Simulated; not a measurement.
Molecular dynamics of F4HSi

Input:

```yaml
crystal:
  periodic: [false, false, false]
  atoms:
    - { symbol: Si, position_ang: [0.087566, -0.403681, -0.115652] }
    - { symbol: F, position_ang: [0.39034, -0.173931, 2.630085] }
    - { symbol: F, position_ang: [1.166529, 0.029356, -1.209937] }
    - { symbol: F, position_ang: [-0.456994, 0.979536, 0.524104] }
    - { symbol: F, position_ang: [-1.166792, -1.04986, -0.862758] }
    - { symbol: H, position_ang: [-0.01905, 0.618581, 2.345659] }
magnetization:
  spin_polarized: true
  initial_magnetization: 1
basis:
  gaussian: { orbitals: "6-31G*" }
hamiltonian:
  xc: pbe0
  dispersion: d4
md:
  timestep: 0.5
  n_steps: 200
  ensemble: nve
  temperature: 300.0
  initial_velocities: maxwell_boltzmann
  seed: 5749
```

Run as:

```bash
$ dft run input.yaml --threads 2 --pin off --max-ram 3072MiB --backend cpu --events-out ev --progress --plain --runs-dir out
```

It starts at the highest image of a converged band. Of that band: A vibrational analysis at the climbing image gives one clearly imaginary mode, 41i cm⁻¹: a first-order saddle point.

Output, in part (one step line in 3, the closing report, with atoms numbered from 0):

```
md step     0: t =     0.00 fs  T =   300.0 K  F+E_penalty+E_count = -18750.22726333 eV  E_kin = 0.155112 eV  conserved = -18750.07215133 eV  (26 SCF iters)
md step     3: t =     1.50 fs  T =   242.6 K  F+E_penalty+E_count = -18750.19659501 eV  E_kin = 0.125429 eV  conserved = -18750.07116612 eV  (25 SCF iters)
md step     6: t =     3.00 fs  T =   244.2 K  F+E_penalty+E_count = -18750.19793359 eV  E_kin = 0.126257 eV  conserved = -18750.07167685 eV  (25 SCF iters)
md step     9: t =     4.50 fs  T =   229.2 K  F+E_penalty+E_count = -18750.19039305 eV  E_kin = 0.118510 eV  conserved = -18750.07188303 eV  (27 SCF iters)
md step    12: t =     6.00 fs  T =   145.4 K  F+E_penalty+E_count = -18750.14620369 eV  E_kin = 0.075176 eV  conserved = -18750.07102792 eV  (24 SCF iters)
md step    15: t =     7.50 fs  T =   158.6 K  F+E_penalty+E_count = -18750.15364602 eV  E_kin = 0.082020 eV  conserved = -18750.07162597 eV  (25 SCF iters)
md step    18: t =     9.00 fs  T =   151.6 K  F+E_penalty+E_count = -18750.15025547 eV  E_kin = 0.078376 eV  conserved = -18750.07187992 eV  (27 SCF iters)
md step    21: t =    10.50 fs  T =   104.0 K  F+E_penalty+E_count = -18750.12465875 eV  E_kin = 0.053758 eV  conserved = -18750.07090048 eV  (24 SCF iters)
md step    24: t =    12.00 fs  T =   166.1 K  F+E_penalty+E_count = -18750.15798066 eV  E_kin = 0.085892 eV  conserved = -18750.07208897 eV  (27 SCF iters)
md step    27: t =    13.50 fs  T =   143.2 K  F+E_penalty+E_count = -18750.14546785 eV  E_kin = 0.074041 eV  conserved = -18750.07142682 eV  (25 SCF iters)
md step    30: t =    15.00 fs  T =   132.6 K  F+E_penalty+E_count = -18750.13974329 eV  E_kin = 0.068569 eV  conserved = -18750.07117472 eV  (25 SCF iters)
md step    33: t =    16.50 fs  T =   183.5 K  F+E_penalty+E_count = -18750.16700718 eV  E_kin = 0.094894 eV  conserved = -18750.07211350 eV  (27 SCF iters)
md step    36: t =    18.00 fs  T =   128.7 K  F+E_penalty+E_count = -18750.13782543 eV  E_kin = 0.066533 eV  conserved = -18750.07129202 eV  (26 SCF iters)
md step    39: t =    19.50 fs  T =   119.9 K  F+E_penalty+E_count = -18750.13347059 eV  E_kin = 0.061981 eV  conserved = -18750.07148976 eV  (25 SCF iters)
md step    42: t =    21.00 fs  T =   128.9 K  F+E_penalty+E_count = -18750.13862203 eV  E_kin = 0.066643 eV  conserved = -18750.07197897 eV  (28 SCF iters)
md step    45: t =    22.50 fs  T =    54.4 K  F+E_penalty+E_count = -18750.09916805 eV  E_kin = 0.028112 eV  conserved = -18750.07105559 eV  (25 SCF iters)
md step    48: t =    24.00 fs  T =    68.4 K  F+E_penalty+E_count = -18750.10687574 eV  E_kin = 0.035351 eV  conserved = -18750.07152443 eV  (26 SCF iters)
md step    51: t =    25.50 fs  T =    78.7 K  F+E_penalty+E_count = -18750.11265110 eV  E_kin = 0.040678 eV  conserved = -18750.07197337 eV  (28 SCF iters)
md step    54: t =    27.00 fs  T =    28.8 K  F+E_penalty+E_count = -18750.08578641 eV  E_kin = 0.014915 eV  conserved = -18750.07087107 eV  (25 SCF iters)
md step    57: t =    28.50 fs  T =    92.7 K  F+E_penalty+E_count = -18750.11992054 eV  E_kin = 0.047913 eV  conserved = -18750.07200781 eV  (27 SCF iters)
md step    60: t =    30.00 fs  T =    88.7 K  F+E_penalty+E_count = -18750.11737469 eV  E_kin = 0.045867 eV  conserved = -18750.07150777 eV  (25 SCF iters)
md step    63: t =    31.50 fs  T =    83.2 K  F+E_penalty+E_count = -18750.11411419 eV  E_kin = 0.043031 eV  conserved = -18750.07108280 eV  (25 SCF iters)
md step    66: t =    33.00 fs  T =   161.2 K  F+E_penalty+E_count = -18750.15534198 eV  E_kin = 0.083358 eV  conserved = -18750.07198375 eV  (27 SCF iters)
md step    69: t =    34.50 fs  T =   153.4 K  F+E_penalty+E_count = -18750.15082180 eV  E_kin = 0.079338 eV  conserved = -18750.07148383 eV  (28 SCF iters)
md step    72: t =    36.00 fs  T =   160.1 K  F+E_penalty+E_count = -18750.15408413 eV  E_kin = 0.082789 eV  conserved = -18750.07129563 eV  (26 SCF iters)
md step    75: t =    37.50 fs  T =   209.2 K  F+E_penalty+E_count = -18750.18024738 eV  E_kin = 0.108162 eV  conserved = -18750.07208585 eV  (28 SCF iters)
md step    78: t =    39.00 fs  T =   156.4 K  F+E_penalty+E_count = -18750.15206242 eV  E_kin = 0.080872 eV  conserved = -18750.07119043 eV  (25 SCF iters)
md step    81: t =    40.50 fs  T =   164.4 K  F+E_penalty+E_count = -18750.15638269 eV  E_kin = 0.085014 eV  conserved = -18750.07136876 eV  (25 SCF iters)
md step    84: t =    42.00 fs  T =   197.9 K  F+E_penalty+E_count = -18750.17438483 eV  E_kin = 0.102308 eV  conserved = -18750.07207705 eV  (27 SCF iters)
md step    87: t =    43.50 fs  T =   141.8 K  F+E_penalty+E_count = -18750.14430351 eV  E_kin = 0.073308 eV  conserved = -18750.07099564 eV  (28 SCF iters)
md step    90: t =    45.00 fs  T =   177.3 K  F+E_penalty+E_count = -18750.16341278 eV  E_kin = 0.091652 eV  conserved = -18750.07176040 eV  (24 SCF iters)
md step    93: t =    46.50 fs  T =   186.2 K  F+E_penalty+E_count = -18750.16805439 eV  E_kin = 0.096294 eV  conserved = -18750.07176000 eV  (28 SCF iters)
md step    96: t =    48.00 fs  T =   145.9 K  F+E_penalty+E_count = -18750.14648088 eV  E_kin = 0.075412 eV  conserved = -18750.07106899 eV  (24 SCF iters)
md step    99: t =    49.50 fs  T =   191.7 K  F+E_penalty+E_count = -18750.17084392 eV  E_kin = 0.099121 eV  conserved = -18750.07172310 eV  (25 SCF iters)
md step   102: t =    51.00 fs  T =   192.5 K  F+E_penalty+E_count = -18750.17142971 eV  E_kin = 0.099553 eV  conserved = -18750.07187644 eV  (28 SCF iters)
md step   105: t =    52.50 fs  T =   144.9 K  F+E_penalty+E_count = -18750.14589753 eV  E_kin = 0.074928 eV  conserved = -18750.07096962 eV  (24 SCF iters)
md step   108: t =    54.00 fs  T =   192.8 K  F+E_penalty+E_count = -18750.17176104 eV  E_kin = 0.099710 eV  conserved = -18750.07205078 eV  (27 SCF iters)
md step   111: t =    55.50 fs  T =   158.0 K  F+E_penalty+E_count = -18750.15309532 eV  E_kin = 0.081669 eV  conserved = -18750.07142639 eV  (24 SCF iters)
md step   114: t =    57.00 fs  T =   135.7 K  F+E_penalty+E_count = -18750.14125039 eV  E_kin = 0.070137 eV  conserved = -18750.07111297 eV  (24 SCF iters)
md step   117: t =    58.50 fs  T =   190.6 K  F+E_penalty+E_count = -18750.17052648 eV  E_kin = 0.098561 eV  conserved = -18750.07196552 eV  (28 SCF iters)
md step   120: t =    60.00 fs  T =   164.3 K  F+E_penalty+E_count = -18750.15637468 eV  E_kin = 0.084970 eV  conserved = -18750.07140429 eV  (25 SCF iters)
md step   123: t =    61.50 fs  T =   168.2 K  F+E_penalty+E_count = -18750.15827473 eV  E_kin = 0.086961 eV  conserved = -18750.07131359 eV  (24 SCF iters)
md step   126: t =    63.00 fs  T =   213.9 K  F+E_penalty+E_count = -18750.18266384 eV  E_kin = 0.110609 eV  conserved = -18750.07205525 eV  (28 SCF iters)
md step   129: t =    64.50 fs  T =   162.8 K  F+E_penalty+E_count = -18750.15536184 eV  E_kin = 0.084177 eV  conserved = -18750.07118448 eV  (24 SCF iters)
md step   132: t =    66.00 fs  T =   174.1 K  F+E_penalty+E_count = -18750.16142423 eV  E_kin = 0.090040 eV  conserved = -18750.07138453 eV  (26 SCF iters)
md step   135: t =    67.50 fs  T =   206.3 K  F+E_penalty+E_count = -18750.17874781 eV  E_kin = 0.106651 eV  conserved = -18750.07209685 eV  (27 SCF iters)
md step   138: t =    69.00 fs  T =   143.8 K  F+E_penalty+E_count = -18750.14532821 eV  E_kin = 0.074334 eV  conserved = -18750.07099451 eV  (24 SCF iters)
md step   141: t =    70.50 fs  T =   168.5 K  F+E_penalty+E_count = -18750.15895277 eV  E_kin = 0.087143 eV  conserved = -18750.07180953 eV  (28 SCF iters)
md step   144: t =    72.00 fs  T =   156.5 K  F+E_penalty+E_count = -18750.15266830 eV  E_kin = 0.080936 eV  conserved = -18750.07173199 eV  (28 SCF iters)
md step   147: t =    73.50 fs  T =   102.7 K  F+E_penalty+E_count = -18750.12413780 eV  E_kin = 0.053115 eV  conserved = -18750.07102239 eV  (25 SCF iters)
md step   150: t =    75.00 fs  T =   147.2 K  F+E_penalty+E_count = -18750.14790668 eV  E_kin = 0.076134 eV  conserved = -18750.07177270 eV  (25 SCF iters)
md step   153: t =    76.50 fs  T =   143.2 K  F+E_penalty+E_count = -18750.14578139 eV  E_kin = 0.074024 eV  conserved = -18750.07175743 eV  (28 SCF iters)
md step   156: t =    78.00 fs  T =   114.9 K  F+E_penalty+E_count = -18750.13042783 eV  E_kin = 0.059421 eV  conserved = -18750.07100705 eV  (24 SCF iters)
md step   159: t =    79.50 fs  T =   175.7 K  F+E_penalty+E_count = -18750.16296924 eV  E_kin = 0.090847 eV  conserved = -18750.07212260 eV  (27 SCF iters)
md step   162: t =    81.00 fs  T =   138.7 K  F+E_penalty+E_count = -18750.14304818 eV  E_kin = 0.071731 eV  conserved = -18750.07131704 eV  (25 SCF iters)
md step   165: t =    82.50 fs  T =   135.7 K  F+E_penalty+E_count = -18750.14139987 eV  E_kin = 0.070148 eV  conserved = -18750.07125233 eV  (25 SCF iters)
md step   168: t =    84.00 fs  T =   178.7 K  F+E_penalty+E_count = -18750.16456300 eV  E_kin = 0.092410 eV  conserved = -18750.07215279 eV  (27 SCF iters)
md step   171: t =    85.50 fs  T =   113.8 K  F+E_penalty+E_count = -18750.12998069 eV  E_kin = 0.058850 eV  conserved = -18750.07113063 eV  (24 SCF iters)
md step   174: t =    87.00 fs  T =   118.3 K  F+E_penalty+E_count = -18750.13282964 eV  E_kin = 0.061169 eV  conserved = -18750.07166039 eV  (24 SCF iters)
md step   177: t =    88.50 fs  T =   114.4 K  F+E_penalty+E_count = -18750.13099669 eV  E_kin = 0.059137 eV  conserved = -18750.07185981 eV  (28 SCF iters)
md step   180: t =    90.00 fs  T =    47.9 K  F+E_penalty+E_count = -18750.09577640 eV  E_kin = 0.024773 eV  conserved = -18750.07100358 eV  (24 SCF iters)
md step   183: t =    91.50 fs  T =    83.3 K  F+E_penalty+E_count = -18750.11471017 eV  E_kin = 0.043059 eV  conserved = -18750.07165123 eV  (25 SCF iters)
md step   186: t =    93.00 fs  T =    94.1 K  F+E_penalty+E_count = -18750.12048949 eV  E_kin = 0.048636 eV  conserved = -18750.07185367 eV  (27 SCF iters)
md step   189: t =    94.50 fs  T =    68.1 K  F+E_penalty+E_count = -18750.10613794 eV  E_kin = 0.035212 eV  conserved = -18750.07092588 eV  (24 SCF iters)
md step   192: t =    96.00 fs  T =   146.3 K  F+E_penalty+E_count = -18750.14777520 eV  E_kin = 0.075665 eV  conserved = -18750.07211044 eV  (27 SCF iters)
md step   195: t =    97.50 fs  T =   133.3 K  F+E_penalty+E_count = -18750.14030780 eV  E_kin = 0.068905 eV  conserved = -18750.07140251 eV  (25 SCF iters)
md step   198: t =    99.00 fs  T =   136.5 K  F+E_penalty+E_count = -18750.14178533 eV  E_kin = 0.070593 eV  conserved = -18750.07119248 eV  (25 SCF iters)
md step   200: t =   100.00 fs  T =   183.6 K  F+E_penalty+E_count = -18750.16675376 eV  E_kin = 0.094905 eV  conserved = -18750.07184893 eV  (28 SCF iters)
Total energy: -18750.16677837 eV, -689.0559197856 hartree
Atom 0 at     0.112417    -0.376284    -0.075915 Å, force     0.033935    -0.134473    -0.783226 eV/Å
Atom 1 at     0.384556    -0.197669     2.615044 Å, force    -0.585373     0.614234    -0.005487 eV/Å
Atom 2 at     1.139738    -0.019419    -1.259840 Å, force     0.022813     0.117764     0.443573 eV/Å
Atom 3 at    -0.491665     0.991253     0.509018 Å, force     0.069402     0.265736     0.161859 eV/Å
Atom 4 at    -1.125648    -1.025023    -0.851793 Å, force    -0.141983    -0.246246     0.192269 eV/Å
Atom 5 at    -0.219479     0.532990     2.540215 Å, force     0.601206    -0.617014    -0.008988 eV/Å
Dipole moment:    -0.068604     0.109661     0.342509 e Å
```

The run went to its last step. The conserved energy stayed within 0.22 meV per atom of its start (net change 0.05 meV per atom), so the integration is sound. A run of 0.1 ps of so small a system gives no equilibrium averages.

Between its relaxed ends the band would form F2–H6 and break Si1–F2. These pairs go: F2–H6 0.94 → 0.95 Å, Si1–F2 2.77 → 2.71 Å. In the last frame they stand as after the step (other bonds may differ from the relaxed reactants and products). It ends as F3Si + FH. Pairs count as bonded within 1.25 times the sum of covalent radii (0.12 Å more for H–H).

Last frame:

```xyz
6
Properties=species:S:1:pos:R:3
Si 0.112 -0.376 -0.076
F 0.385 -0.198 2.615
F 1.140 -0.019 -1.260
F -0.492 0.991 0.509
F -1.126 -1.025 -0.852
H -0.220 0.533 2.540
```

Time of the run: 6.3 min on 2 threads of Arm Neoverse V2 (shared host), peak memory 0.2 GiB.
